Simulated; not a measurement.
Mc, configuration [Rn] 5f14 6d10 7s2 7p3 (a chosen configuration; the ground configuration is not known). All-electron calculation, scalar-relativistic Kohn-Sham, r2SCAN, spin-unpolarised, spherical densities, finite nucleus; meta-GGA in the generalised Kohn-Sham scheme; Fermi nuclear charge, rms radius 6.1 fm (estimated from 0.836 A^(1/3) + 0.57 fm). Program: a radial shooting solver on a logarithmic mesh with Libxc functionals. Some entries of the table are withheld. Estimate them.

| orbital | occ. | eigenvalue (eV) | r(max) (bohr) | <r> (bohr) |
|---|---|---|---|---|
| 1s | 2 | -207056.6 | 0.004875 | 0.009298 |
| 2s | 2 | -42785.18 | 0.03245 | 0.03909 |
| 2p | 6 | -31480.20 | 0.03069 | 0.04012 |
| 3s | 2 | -11570.02 | 0.09454 | 0.1025 |
| 3p | 6 | -8560.648 | 0.1041 | 0.1131 |
| 3d | 10 | -6833.333 | 0.08667 | 0.1048 |
| 4s | 2 | -3365.584 | 0.2100 | 0.2185 |
| 4p | 6 | -2391.866 | 0.2374 | 0.2475 |
| 4d | 10 | -1732.921 | 0.2405 | 0.2561 |
| 4f | 14 | -1136.109 | 0.2025 | 0.2425 |
| 5s | 2 | -902.1908 | (1) | 0.4306 |
| 5p | 6 | (2) | 0.4821 | 0.5009 |
| 5d | 10 | -335.1948 | 0.5288 | 0.5623 |
| 6s | 2 | (3) | 0.8191 | 0.8647 |
| 5f | 14 | -113.6898 | 0.5761 | 0.6557 |
| 6p | 6 | -87.8555 | 0.9953 | 1.080 |
| 6d | 10 | -22.4536 | 1.251 | 1.469 |
| 7s | 2 | -19.0848 | 1.810 | 2.063 |
| 7p | 3 | -4.3034 | 2.644 | 3.260 |

Answer. 
(1) 5s r(max) (bohr): 0.4181
(2) 5p eigenvalue (eV): -578.3159
(3) 6s eigenvalue (eV): -178.8013

Cost: the run behind this took 0.24 s of wall time on one thread (processor not recorded).
